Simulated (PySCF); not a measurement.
## A computed series [M(H2O)3]3+

Computed with PySCF 2.14.0, PBE0, def2-SVP on the ligands, density fitting, scalar-relativistic core potentials, no spin-orbit coupling, vacuum. Each member is relaxed from one template within its symmetry. Distances are means of the shortest metal–ligand contacts, charges and spins Mulliken's; removal energies are rigid, with the ligand's formal charge and no counterpoise, so too large; for an anion taken off a cation in vacuum most of it is the attraction of opposite charges, and multiply charged cations can part far more cheaply with an electron moved from ligand to metal. lcecp potentials hold a fixed number of 4f electrons in the core, out of states, spins and gaps.

| metal | basis on the metal | point group | M–H2O (Å) | charge on M (e) | removal of one H2O (eV) | strongest infrared band, degenerate modes summed (cm⁻¹) | unstable modes (below −25 cm⁻¹) |
| --- | --- | --- | --- | --- | --- | --- | --- |
| La | lcecp-1-SVP with ECP46 | D3 | 2.401 | 2.08 | 3.40 | 3600 | 0 (lowest -11 cm⁻¹, within noise) |
| Pr | lcecp-1-SVP with ECP48 | D3h | 2.374 | 2.08 | 3.45 | – | 4 |

Q: Order these by the M–H2O distance, lowest first.
A. Lu, lcecp-1-SVP with ECP60
B. Tb, lcecp-1-SVP with ECP54
C. Er, lcecp-1-SVP with ECP57
D. Ac, Stuttgart RSC 1997 with ECP60
E. Sm, lcecp-1-SVP with ECP51

A: A (2.187), C (2.220), B (2.262), E (2.306), D (2.482).

Q: What else do they give?

A: 
| metal | basis on the metal | point group | M–H2O (Å) | charge on M (e) | removal of one H2O (eV) | strongest infrared band, degenerate modes summed (cm⁻¹) | unstable modes (below −25 cm⁻¹) |
| --- | --- | --- | --- | --- | --- | --- | --- |
| Sm | lcecp-1-SVP with ECP51 | D3 | 2.306 | 2.00 | 3.68 | 3576 | 0 (lowest -14 cm⁻¹, within noise) |
| Tb | lcecp-1-SVP with ECP54 | D3 | 2.262 | 1.97 | 3.82 | 3567 | 0 (lowest -19 cm⁻¹, within noise) |
| Er | lcecp-1-SVP with ECP57 | D3 | 2.220 | 1.94 | 3.97 | 3556 | 0 (lowest -20 cm⁻¹, within noise) |
| Lu | lcecp-1-SVP with ECP60 | D3 | 2.187 | 1.90 | 4.10 | 3550 | 0 (lowest -21 cm⁻¹, within noise) |
| Ac | Stuttgart RSC 1997 with ECP60 | D3 | 2.482 | 2.05 | 3.23 | 3618 | 0 (lowest -23 cm⁻¹, within noise) |

From La to Lu the M–H2O distance shrinks by 0.21 Å, the lanthanide contraction, and the energy to remove one H2O rises by 0.70 eV.

Members with unstable modes aren't minima as they stand: saddle points kept by symmetry or, where the modes are soft, flat surfaces and noise. Moved off a saddle point of the template and relaxed again: La, Sm, Tb, Er, Lu, Ac. One start shape was tried for each, so a minimum needn't be the lowest isomer.

Cost: 28 timed runs behind this (inputs of 10 atoms) took 0.9 s to 3.5 min of wall time each (median 35 s), on 2 to 4 threads of various AMD EPYC, Arm Neoverse and Intel Xeon processors. The hosts were shared, so the times are rough.
